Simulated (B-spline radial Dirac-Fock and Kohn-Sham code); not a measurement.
X-ray scattering factor of Rf³⁵⁺

System: rutherfordium as Rf³⁵⁺, configuration 1s2 2s2 2p6 3s2 3p6 3d10 4s2 4p6 4d10 4f14 5s2 5p6 5d1 (predicted ground configuration).

Input file task.json (cfg lists n, l and occupation; rrms is the nuclear radius in fm):

```json
{"items": [{
  "Z": 104,
  "q": 35,
  "cfg": [[1, 0, 2], [2, 0, 2], [2, 1, 6], [3, 0, 2], [3, 1, 6], [3, 2, 10], [4, 0, 2], [4, 1, 6], [4, 2, 10], [4, 3, 14], [5, 0, 2], [5, 1, 6], [5, 2, 1]],
  "A": 267,
  "rrms": 5.9532,
  "do": ["scatter"],
  "s": [0.0, 0.05, 0.1, 0.15, 0.2, 0.25, 0.3, 0.35, 0.4, 0.45, 0.5, 0.6, 0.7, 0.8, 0.9, 1.0, 1.1, 1.2, 1.4, 1.6, 1.8, 2.0, 2.5, 3.0, 3.5, 4.0, 5.0, 6.0],
  "pz": [0, 0.1, 0.2, 0.3, 0.4, 0.5, 0.6, 0.8, 1.0, 1.2, 1.4, 1.6, 1.8, 2.0, 2.5, 3.0, 4.0, 5.0, 7.0, 10.0, 15.0, 20.0, 30.0, 40.0, 60.0, 100.0],
  "hv_scatter": [1000, 8047.8, 10000, 17479.3, 20000, 30000, 50000, 500000]
}]}
```

Command: `python xray_run.py task.json out`

Calculated with a radial atomic solver, using Dirac-Fock orbitals of the configuration average with a finite nucleus. f₀ is the Fourier transform of the spherical electron density, S the Waller-Hartree incoherent function, and s = sin θ/λ.

```tsv
s (Å⁻¹)	f₀	S
0	69.000	0.000
0.05	68.886	0.097
0.1	68.547	0.382
0.15	67.989	0.847
0.2	67.221	1.472
0.25	66.259	2.238
0.3	65.118	3.118
0.35	63.819	4.090
0.4	62.381	5.129
0.45	60.828	6.215
0.5	59.182	7.329
0.6	55.700	9.592
0.7	52.102	11.849
0.8	48.531	14.067
0.9	45.091	16.226
1	41.855	18.307
1.1	38.859	20.286
1.2	36.117	22.145
1.4	31.357	25.481
1.6	27.434	28.381
1.8	24.191	30.989
2	21.515	33.412
2.5	16.821	38.922
3	14.125	43.737
3.5	12.355	47.711
4	10.856	50.808
5	8.187	55.133
6	6.333	58.103
```

f₀ starts at the number of electrons, 69, and has fallen to half at s ≈ 1.27 Å⁻¹. The sum of ⟨r²⟩ over the electrons is 6.185 bohr².
